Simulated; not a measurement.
Reactions of C3H7BS, SMILES `CBC(C)=S`.

Gas-phase electronic energies from the program, PBE0-D4/def2-TZVP geometries. CCSD(T)/CBS adds triple-zeta CCSD(T) − MP2 to the extrapolated MP2 energy (def2 sets, frozen cores). This one scheme is used for every species. DFT in def2-TZVPP. def2 core potentials past Kr. For In, Se, Sn, Ta outer-core shells are correlated without core-valence functions, which leaves a few kJ/mol of doubt a bond. Scalar relativity is left out up to krypton. One conformer a species, not always the lowest. Close contacts that the SMILES don't draw, and that count in the energies: S···B 2.24 Å in `CBC(C)=S`; S···B 2.13 Å in `BC(C)=S`.

```tsv
reaction	ωB97X-V (kcal/mol)	PBE0-D4 (kcal/mol)	CCSD(T)/CBS(def2) (kcal/mol)
`CBC(C)=S` + `[NH2][AlH2]` → `CC(=S)[NH][AlH2]` + `BC`	3.1	5.6	5.6
`CBC(C)=S` + `BNC` → `BN(C)BC` + `CC=S`	-15.6	-11.8	-15.8
`CBC(C)=S` + CH₃NH₂ → `CBNC` + `CC=S`	-29.1	-26.3	-28.8
`CBC(C)=S` + `[NH]=[Ta]([NH2])([NH2])[NH2]` → `C[N]=[Ta]([NH2])([NH2])[NH2]` + `BC(C)=S`	13.9	13.4	14.4
`CBC(C)=S` + `[NH2][In]([F])[F]` → `C[NH][In]([F])[F]` + `CBC=S`	18.7	20.4	18.5
`CBC(C)=S` + `NC[SeH]` → `C[Se]CN` + `BC(C)=S`	6.5	6.2	6.7
`CBC(C)=S` + `[OH][SnH2][OH]` → `C[O][SnH2][OH]` + `CBC=S`	22.9	25.0	23.3
```

Largest T1 diagnostic: 0.019, for `BC(C)=S`.

Wall-clock times of runs on species here: PBE0-D4/def2-TZVP vibrational analysis (13 runs), 25 s to 3.1 min each. They ran on 2 to 4 threads of various AMD EPYC and Arm Neoverse processors (where recorded), plus one NVIDIA H100 GPU for one of the runs. Some shared hosts and GPUs; development build.
